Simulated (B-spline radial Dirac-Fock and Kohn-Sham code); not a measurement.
# How the binding energies of Fm²⁺ add up

System: the Fm²⁺ ion, [Rn] 5f12, inside a Watson sphere of charge -2 and radius 2.2 Å (a model of the Madelung potential; inside it an electron's potential energy is raised by 13.1 eV); nuclear rms radius 5.8852 fm (A = 257).

The run's input, task.json:

```json
{"items": [{
  "Z": 100,
  "q": 2,
  "cfg": [[1, 0, 2], [2, 0, 2], [2, 1, 6], [3, 0, 2], [3, 1, 6], [3, 2, 10], [4, 0, 2], [4, 1, 6], [4, 2, 10], [4, 3, 14], [5, 0, 2], [5, 1, 6], [5, 2, 10], [5, 3, 12], [6, 0, 2], [6, 1, 6]],
  "A": 257,
  "rrms": 5.8852,
  "watson": [-2, 2.2],
  "do": ["binding"]
}]}
```

Launch: `python xray_run.py task.json out`

Calculated with a B-spline atomic structure program, using Dirac-Fock (average of configuration) total-energy differences with a finite nucleus, the Breit interaction including its frequency dependence, and self-energy and vacuum-polarisation corrections. No correlation. Energies are counted from the vacuum level. Subshells whose hole state is unreliable or did not converge are left out.

All terms are in eV, carry their sign (relaxation lowers the binding energy) and add up to the binding energy; ⟨r⟩ is the mean radius of the orbital in the initial state.

| subshell | −ε (Koopmans) | relaxation | Breit | QED | binding energy | ⟨r⟩ (bohr) |
| --- | --- | --- | --- | --- | --- | --- |
| K | 143032.7 | -115.33 | -645.21 | -346.18 | 141925.9 | 0.012 |
| L1 | 27805.5 | -69.97 | -83.87 | -60.65 | 27591.0 | 0.049 |
| L2 | 26870.7 | -76.47 | -139.11 | -7.48 | 26647.7 | 0.040 |
| L3 | 21018.8 | -68.50 | -68.82 | -8.52 | 20872.9 | 0.051 |
| M1 | 7294.0 | -41.33 | -17.25 | -14.21 | 7221.2 | 0.129 |
| M2 | 6865.9 | -43.18 | -28.92 | -2.21 | 6791.6 | 0.121 |
| M3 | 5476.1 | -38.75 | -13.38 | -2.39 | 5421.6 | 0.141 |
| M4 | 4815.3 | -42.81 | -12.39 | 0.89 | 4761.0 | 0.121 |
| M5 | 4550.1 | -41.43 | -8.24 | 0.26 | 4500.7 | 0.127 |
| N1 | 1994.3 | -21.16 | -4.20 | -3.90 | 1965.0 | 0.279 |
| N2 | 1794.7 | -21.45 | -7.14 | -0.53 | ? | 0.276 |
| N3 | 1413.2 | -19.07 | -2.82 | -0.60 | 1390.7 | 0.314 |
| N4 | 1099.4 | -19.55 | -2.26 | 0.26 | 1077.9 | 0.308 |
| N5 | 1031.3 | -18.89 | -1.22 | 0.10 | 1011.3 | 0.318 |
| O1 | 475.3 | -9.74 | -1.02 | -1.04 | 463.5 | 0.572 |
| O2 | 391.0 | -9.38 | -1.69 | -0.12 | 379.8 | 0.589 |
| O3 | 293.2 | -7.85 | -0.56 | -0.14 | 284.7 | 0.668 |
| O4 | 167.8 | -6.87 | -0.33 | 0.07 | 160.7 | 0.733 |
| O5 | 152.8 | -6.40 | -0.11 | 0.03 | 146.4 | 0.761 |
| O6,7 | 13.72 | -3.56 | 0.10 | 0.03 | 10.30 | 1.112 |
| P1 | 72.79 | -2.00 | -0.20 | -0.21 | 70.38 | 1.276 |
| P2 | 45.41 | -1.67 | -0.27 | -0.02 | 43.45 | 1.406 |
| P3 | 29.00 | -0.99 | -0.07 | -0.01 | 27.93 | 1.674 |

**Question.** Which binding energy belongs in the row of N2?

**Answer.** 1765.6 eV, the sum of the terms in that row (to rounding).

For the deepest level, K (1s), the Breit terms make up -0.455 % of the binding energy, QED -0.244 % and orbital relaxation -0.081 %.

Spin-orbit splittings: 2p 5774.7 eV, 3p 1370.0 eV, 3d 260.3 eV, 4p 375.0 eV, 4d 66.60 eV, 5p 95.17 eV, 5d 14.30 eV.
